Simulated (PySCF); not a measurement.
The aim was a calculation of CH$_{2}$O$_{2}$, triplet, geometry from GFN2-xTB (a higher spin typed on purpose: for a closed-shell molecule this is an excited state) with CCSD/def2-SV(P) in PySCF.

Here is a job for PySCF.
```python
from pyscf import gto, scf, cc

mol = gto.Mole()
mol.atom = '''
    O     0.925012   -0.695889    0.132124
    C    -0.340510   -0.197161    0.155210
    O    -0.730364    0.993807   -0.111213
    H     1.469380   -0.326263   -0.588324
    H    -0.983495   -0.874114   -0.510223
'''
mol.basis = 'def2-sv(p)'
mol.charge = 0
mol.spin = 3
mol.verbose = 4
mol.build()

mf = scf.UHF(mol)
mf.kernel()

mycc = cc.CCSD(mf)
mycc.kernel()
print('E(CCSD) = %.10f' % mycc.e_tot)
```

What the program printed (banner, timings and long lists left out):

```
Traceback (most recent call last):
  File "input.py", line 15, in <module>
  File "site-packages/pyscf/gto/mole.py", line 2604, in build
  File "site-packages/pyscf/gto/mole.py", line 2392, in nelec
RuntimeError: Electron number 24 and spin 3 are not consistent
Note mol.spin = 2S = Nalpha - Nbeta, not 2S+1
```

Task: Diagnose this run.

Result: spin was given the multiplicity 2S+1, but PySCF reads 2S. The program stops before any SCF cycle: `RuntimeError: Electron number 24 and spin 3 are not consistent`. Mend: spin=2.
```diff
 mol.charge = 0
-mol.spin = 3
+mol.spin = 2
 mol.build()
```
The mended run converges to -188.93536 Eh.
